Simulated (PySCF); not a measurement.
Someone meant to run PySCF with BHANDHLYP/6-31G on CH$_{4}$Cl$_{2}$FNSi (SMILES CN[Si](F)(Cl)Cl), singlet, at a GFN2-xTB geometry.

The PySCF input:
```python
from pyscf import gto, scf, dft

mol = gto.M(
    atom='''
C    -2.46123543    0.36801598    0.77158938
N    -1.07915094    0.27071256    1.19743060
Si    0.27064775   -0.02541538    0.20102445
F     1.44979294   -0.29861980    1.26207255
Cl    0.91496766    1.49246996   -0.94782171
Cl   -0.04038514   -1.66553610   -0.89017086
H    -3.11450805    0.00641667    1.56572822
H    -2.60755127   -0.25229248   -0.10912477
H    -2.74227582    1.39556390    0.52432724
H    -0.91930340    0.73274621    2.08039698
''',
    basis='6-31g',
    verbose=3,
)

mf = dft.RKS(mol)
mf.xc = '0.5*HF + B88, LYP'
mf.kernel()
```

Output, abridged:

```
converged SCF energy = -1454.73979285999
```

### Question
Find the mistake and give the fix.

### Answer
The exchange weights add up to more than one. The run ends without an error, but with the wrong result: -1454.73979 Eh against -1404.86526 Eh for the correct input (-49.87 Eh). Signs: functional in use 0.5*HF + B88, LYP in place of bhandhlyp. Mend: '0.5*HF + 0.5*B88, LYP'.
```diff
 mf = dft.RKS(mol)
-mf.xc = '0.5*HF + B88, LYP'
+mf.xc = 'bhandhlyp'
 mf.kernel()
```
